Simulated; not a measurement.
Values are calculated unless marked as measured or tabulated.
Ac3+, configuration [Xe] 4f14 5d10 6p6 5f2 (not the ground configuration). Level of theory: Dirac Kohn-Sham, exchange-only LDA, spin-unpolarised, spherical densities, finite nucleus; open shells fill j = l - 1/2 first; Fermi nuclear charge, rms radius 5.6697 fm (a radial shooting solver on a logarithmic mesh with Libxc functionals).

X-ray form factor f0, the Fourier transform of the density (f0(0) = 86):

| sin(theta)/lambda (1/angstrom) | f0 (electrons) |
|---|---|
| 0.05 | 85.034 |
| 0.1 | 82.384 |
| 0.15 | 78.645 |
| 0.2 | 74.465 |
| 0.25 | 70.314 |
| 0.3 | 66.424 |
| 0.4 | 59.568 |
| 0.5 | 53.671 |
| 0.6 | 48.505 |
| 0.8 | 40.156 |
| 1 | 33.909 |
| 1.25 | 27.825 |
| 1.5 | 23.025 |
| 2 | 16.888 |

Run time: the calculation behind this took 0.19 s on one thread (processor not recorded).
